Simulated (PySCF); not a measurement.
# Th⁸⁸⁺: ionisation energy

Th⁸⁸⁺ 1s2 → Th⁸⁹⁺ 1s1 [1s1/2^1, M_J = 1/2], as a difference of total energies. All numbers are calculated (PySCF 2.14, the two-component X2C-1e Hamiltonian, in an even-tempered Gaussian basis (14 s from 360 bohr⁻², ratio 2.4; 12 p from 470 bohr⁻², ratio 2.4; 3 d from 1400 bohr⁻², ratio 2.6; 3 f from 2200 bohr⁻², ratio 2.6)). Correlated levels: nothing frozen; the 26 highest virtual spinors dropped. "Screened" scales the spin-orbit matrix elements by Boettger's factors to mimic the two-electron term; Breit and QED terms are absent.

| method | ionisation energy (eV) |
| --- | --- |
| GHF (screened spin-orbit) | 123469.7 |
| GMP2 (screened spin-orbit) | 123472.3 |
| GHF (bare spin-orbit) | 123469.7 |
| GMP2 (bare spin-orbit) | 123472.3 |

Question: How much does correlation contribute at GMP2 (bare spin-orbit)?

Answer: 123472.3 − (123469.7) = 2.6 eV, measured against GHF (bare spin-orbit).

For this ion Breit and QED terms and the two-electron picture change, all absent here, outweigh the correlation shift from GHF to GMP2.

For comparison: 123091 ± 0.6 eV (theoretical estimate listed by NIST; NIST Atomic Spectra Database, ionization energies).
